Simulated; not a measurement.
Q: Cf, 98 electrons, occupied as [Rn] 5f10 7s2 (the NIST ground configuration). Calculated with a radial shooting solver on a logarithmic mesh with Libxc functionals: scalar-relativistic Kohn-Sham, PBE, spin-polarised, spherical densities, point nucleus; open shells are filled with parallel spins first (spin-orbit coupling, left out, can overturn this in heavy ions). Some entries of the table are withheld. Estimate them.

orbital,occ.,eigenvalue (hartree),<r> (bohr)
1s down,1,-4991.884,0.01236
1s up,1,-4991.884,0.01236
2s up,1,-956.6187,0.05189
2s down,1,-956.6181,0.05189
2p up,3,-774.1529,0.04936
2p down,3,-774.1523,0.04936
3s up,1,-246.3064,0.1341
3s down,1,-246.2878,0.1341
3p up,3,-196.4590,0.1401
3p down,3,-196.4392,0.1400
3d up,5,-157.7278,0.1278
3d down,5,-157.7122,0.1278
4s up,1,-64.99564,0.2886
4s down,1,-64.98378,0.2886
4p up,3,-48.77653,0.3140
4p down,3,-48.76683,0.3140
4d up,5,-34.03090,0.3247
4d down,5,-34.02003,0.3247
4f up,7,-18.93183,0.3157
4f down,7,-18.91417,0.3156
5s up,1,-14.81234,0.5891
5s down,1,-14.75579,0.5883
5p up,3,-9.66510,0.6676
5p down,3,-9.59201,0.6665
5d up,5,-4.68256,0.7738
5d down,5,-4.59646,0.7726
6s up,1,(1),1.298
6s down,1,(2),1.306
6p up,3,-0.91132,1.650
6p down,3,-0.85683,1.673
5f up,7,-0.18489,1.187
7s up,1,(3),3.900
7s down,1,(4),3.989
5f down,3,-0.10327,1.231

A: 
(1) 6s up eigenvalue (hartree): -2.10286
(2) 6s down eigenvalue (hartree): -2.02501
(3) 7s up eigenvalue (hartree): -0.14932
(4) 7s down eigenvalue (hartree): -0.14230

The calculation behind this took 0.54 s of wall time on one thread (processor not recorded).
